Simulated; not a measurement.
Reactions of `FC[SiH3]`.

Computed with an electronic-structure code on PBE0-D4/def2-TZVP structures; ΔE is electronic, products minus reactants. CCSD(T)/CBS is the MP2 limit (def2-TZVPP, def2-QZVPP) plus CCSD(T) − MP2 in def2-TZVPP, frozen cores. This one scheme is used for every species. DFT in def2-TZVPP. For Ge outer-core shells are correlated without core-valence functions, which leaves a few kJ/mol of doubt a bond. Scalar relativity is left out up to krypton. One conformer a species, not always the lowest.

```json
{"reaction": "`FC[SiH3]` + `CO[SiH](N)O` → `CO[SiH](N)O[SiH3]` + `CF`", "PBE0-D4 (kJ/mol)": "-120", "HF/CBS(def2) (kJ/mol)": "-150", "ωB97X-V (kJ/mol)": "-126", "CCSD/CBS(def2) (kJ/mol)": "-132", "CCSD(T)/CBS(def2) (kJ/mol)": "-129"}
{"reaction": "`FC[SiH3]` + `OB(O[SiH3])O[SiH3]` → `[SiH3]OB(O[SiH3])O[SiH3]` + `CF`", "PBE0-D4 (kJ/mol)": "-114", "HF/CBS(def2) (kJ/mol)": "-146", "ωB97X-V (kJ/mol)": "-121", "CCSD/CBS(def2) (kJ/mol)": "-128", "CCSD(T)/CBS(def2) (kJ/mol)": "-126"}
{"reaction": "`FC[SiH3]` + `O[SiH2]S` → `O[SiH2]SC[SiH3]` + H–F", "PBE0-D4 (kJ/mol)": "-50", "HF/CBS(def2) (kJ/mol)": "-18", "ωB97X-V (kJ/mol)": "-39", "CCSD/CBS(def2) (kJ/mol)": "-52", "CCSD(T)/CBS(def2) (kJ/mol)": "-57"}
{"reaction": "`FC[SiH3]` + H₂S → `[SiH3]CS` + H–F", "PBE0-D4 (kJ/mol)": "-57", "HF/CBS(def2) (kJ/mol)": "-34", "ωB97X-V (kJ/mol)": "-47", "CCSD/CBS(def2) (kJ/mol)": "-59", "CCSD(T)/CBS(def2) (kJ/mol)": "-63"}
{"reaction": "`FC[SiH3]` + `C=C[SiH2]O` → `C=C[SiH2]O[SiH3]` + `CF`", "PBE0-D4 (kJ/mol)": "-119", "HF/CBS(def2) (kJ/mol)": "-151", "ωB97X-V (kJ/mol)": "-125", "CCSD/CBS(def2) (kJ/mol)": "-132", "CCSD(T)/CBS(def2) (kJ/mol)": "-129"}
{"reaction": "`FC[SiH3]` + `[SiH3][NH][GeH3]` → `[SiH3][SiH2][NH][GeH3]` + `CF`", "PBE0-D4 (kJ/mol)": "-30", "HF/CBS(def2) (kJ/mol)": "-12", "ωB97X-V (kJ/mol)": "-20", "CCSD/CBS(def2) (kJ/mol)": "-20", "CCSD(T)/CBS(def2) (kJ/mol)": "-21"}
{"reaction": "`FC[SiH3]` + `[OH][Al]([F])[F]` → `[F][Al]([F])[O][SiH3]` + `CF`", "PBE0-D4 (kJ/mol)": "-120", "HF/CBS(def2) (kJ/mol)": "-158", "ωB97X-V (kJ/mol)": "-127", "CCSD/CBS(def2) (kJ/mol)": "-134", "CCSD(T)/CBS(def2) (kJ/mol)": "-130"}
{"reaction": "`FC[SiH3]` + `N[SiH3]` → `FCN[SiH3]` + SiH₄", "PBE0-D4 (kJ/mol)": "5", "HF/CBS(def2) (kJ/mol)": "3", "ωB97X-V (kJ/mol)": "3", "CCSD/CBS(def2) (kJ/mol)": "9", "CCSD(T)/CBS(def2) (kJ/mol)": "8"}
{"reaction": "`FC[SiH3]` + `[OH][AlH][OH]` → `[OH][AlH][O]CF` + SiH₄", "PBE0-D4 (kJ/mol)": "13", "HF/CBS(def2) (kJ/mol)": "1", "ωB97X-V (kJ/mol)": "9", "CCSD/CBS(def2) (kJ/mol)": "19", "CCSD(T)/CBS(def2) (kJ/mol)": "19"}
{"reaction": "`FC[SiH3]` + `N=C=O` → `O=C=N[SiH3]` + `CF`", "PBE0-D4 (kJ/mol)": "-104", "HF/CBS(def2) (kJ/mol)": "-133", "ωB97X-V (kJ/mol)": "-107", "CCSD/CBS(def2) (kJ/mol)": "-113", "CCSD(T)/CBS(def2) (kJ/mol)": "-109"}
```

Largest T1 diagnostic: 0.018, for `N=C=O`.

Wall times of runs on species here (2 to 16 atoms): PBE0-D4/def2-TZVPP single point (24 runs), 0.15 to 6 s each on 2 to 4 threads, plus one NVIDIA H100 GPU for 3 of the runs; CCSD(T)/def2-QZVPP single point (7 runs), 0.75 to 49 s each on 2 to 4 threads; PBE0-D4/def2-TZVP relaxation (24 runs), 0.6 s to 1.7 min each on 2 to 4 threads, plus one NVIDIA H100 GPU for 3 of the runs; PBE0-D4/def2-TZVP vibrational analysis (21 runs), 1.2 s to 4 min each on 2 to 4 threads, plus one NVIDIA H100 GPU for one of the runs. They ran on various AMD EPYC, Arm Neoverse and Intel Xeon processors (where recorded). Some hosts and some GPUs were shared, so the times are rough. The program was a development build.
